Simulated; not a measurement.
Method: the program with PBE-D3(BJ)/def2-TZVP // PBE0-D3(BJ)/def2-SVP. Isolated molecules, 0 K electronic values unless said otherwise. One relaxed conformer stands for a flexible species; it need not be the lowest.  In the def2 sets, heavy atoms carry core potentials.

Reference species (SMILES): `[CH3][Bi]([OH])[OH]` (O–Bi–O–H torsion 65°, O–Bi–O–H torsion -65°) (neutral, multiplicity 1).

```yaml
HOMO: -6.40 eV
LUMO: -1.48 eV
HOMO–LUMO gap: 4.92 eV
vertical ionisation energy (Delta-SCF): 9.33 eV
```

After one change: the HOMO rises by 0.37 eV; the LUMO decreases by 0.14 eV; the HOMO–LUMO gap drops by 0.51 eV; the vertical ionisation energy (Delta-SCF) falls by 0.86 eV.

Task: Name the change that produced these shifts. The new species is one of these.
A) `C=C[CH2][Bi]([OH])[OH]`
B) `C=[CH][Bi]([OH])[OH]`
C) `C=CC[CH2][Bi]([OH])[OH]`
D) `[OH][Bi]([OH])[CH2]C(F)(F)F`

Result: C, `C=CC[CH2][Bi]([OH])[OH]`
